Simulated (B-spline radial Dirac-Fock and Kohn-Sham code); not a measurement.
## Binding energies of Cf⁹⁰⁺

System: Cf⁹⁰⁺ in the configuration [He] 2s2 2p4; nuclear rms radius 5.8435 fm (A = 251).

Model: Dirac-Fock energy differences between relaxed states, corrected for Breit and QED terms. Program: a B-spline atomic structure program. No correlation. Energies are counted from the vacuum level.

All terms are in eV, carry their sign (relaxation lowers the binding energy) and add up to the binding energy; ⟨r⟩ is the mean radius of the orbital in the initial state.

| subshell | −ε (Koopmans) | relaxation | Gaunt | retardation | self-energy | vacuum polarisation | binding energy | ⟨r⟩ (bohr) |
| --- | --- | --- | --- | --- | --- | --- | --- | --- |
| K (1s) | 147070.6 | -22.81 | -569.58 | 38.05 | -447.91 | 123.09 | 146191.4 | 0.012 |
| L1 (2s) | 36198.4 | -2.46 | -70.40 | 5.03 | -80.72 | 21.53 | 36071.4 | 0.050 |
| L2,3 (2p) | 31907.1 | -2.77 | -83.97 | 16.60 | -10.10 | 1.00 | 31827.9 | 0.051 |

For the deepest level, K (1s), the Breit terms make up -0.364 % of the binding energy, QED -0.222 % and orbital relaxation -0.016 %.

Going to the tabulated ground configuration of the next ion removes an electron from L2,3 (2p), computed at 31827.9 eV. NIST lists 30000 ± 300 eV as the ionisation energy of this species (theoretical), -1827.90 eV from the computed value. Where a p, d or f shell is open in either ion the computed value averages over both j values and all terms, while the table refers to the lowest levels; that difference holds spin-orbit splitting (largest in heavy or highly charged ions), term energies where several electrons share open shells, and correlation, and it can reach 10 % or more.
